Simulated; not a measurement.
Species: neutral protactinium. Configuration: [Rn] 5f2 7s2 7p1 (not the ground configuration). Calculated with a radial shooting solver on a logarithmic mesh with Libxc functionals: scalar-relativistic Kohn-Sham, PBE, spin-unpolarised, spherical densities, finite nucleus; Fermi nuclear charge, rms radius 5.6995 fm.

Normalised radial functions P(r) = r R(r), r in bohr:

r	5d	7s
0.001256	0.0000	0.0254
0.001485	0.0001	0.0280
0.001757	0.0001	0.0308
0.002062	0.0002	0.0335
0.002439	0.0003	0.0362
0.002885	0.0004	0.0389
0.003386	0.0006	0.0411
0.004005	0.0009	0.0430
0.0047	0.0014	0.0441
0.00556	0.0022	0.0442
0.006577	0.0034	0.0429
0.007718	0.0052	0.0400
0.00913	0.0080	0.0348
0.0108	0.0122	0.0271
0.01267	0.0182	0.0171
0.01499	0.0274	0.0040
0.01774	0.0408	-0.0114
0.02081	0.0588	-0.0275
0.02462	0.0850	-0.0440
0.02912	0.1205	-0.0578
0.03418	0.1644	-0.0656
0.04043	0.2214	-0.0648
0.04782	0.2881	-0.0523
0.05612	0.3558	-0.0283
0.06639	0.4214	0.0072
0.07853	0.4658	0.0470
0.09216	0.4692	0.0789
0.109	0.4107	0.0936
0.1279	0.2815	0.0799
0.1513	0.0690	0.0339
0.179	-0.1965	-0.0340
0.2101	-0.4474	-0.0965
0.2485	-0.6344	-0.1297
0.294	-0.6670	-0.1065
0.345	-0.5127	-0.0310
0.4081	-0.1667	0.0768
0.4828	0.2944	0.1648
0.5665	0.7335	0.1851
0.6702	1.0781	0.1177
0.7928	1.2232	-0.0216
0.9303	1.1653	-0.1697
1.101	0.9536	-0.2750
1.302	0.6768	-0.2790
1.528	0.4280	-0.1769
1.807	0.2285	0.0147
2.138	0.1035	0.2378
2.509	0.0411	0.4235
2.968	0.0127	0.5482
3.483	0.0034	0.5853
4.12	0.0006	0.5432
4.873	0.0001	0.4395
5.719	0.0000	0.3154
6.765	0.0000	0.1931
8.003	0.0000	0.1015
9.391	0.0000	0.0472
11.11	0.0000	0.0176
13.14	0.0000	0.0052
15.42	0.0000	0.0013
18.24	0.0000	0.0002

5d: eigenvalue -95.524 eV, 2 radial nodes at r = 0.158, 0.435 bohr, <r> = 0.907 bohr, 90 % of the charge inside 1.32 bohr. 7s: eigenvalue -5.363 eV, 6 radial nodes at r = 0.0157, 0.0643, 0.165, 0.363, 0.775, 1.79 bohr, <r> = 3.96 bohr, 90 % of the charge inside 5.74 bohr.

Cost: the run behind this took 0.23 s of wall time on one thread (processor not recorded).
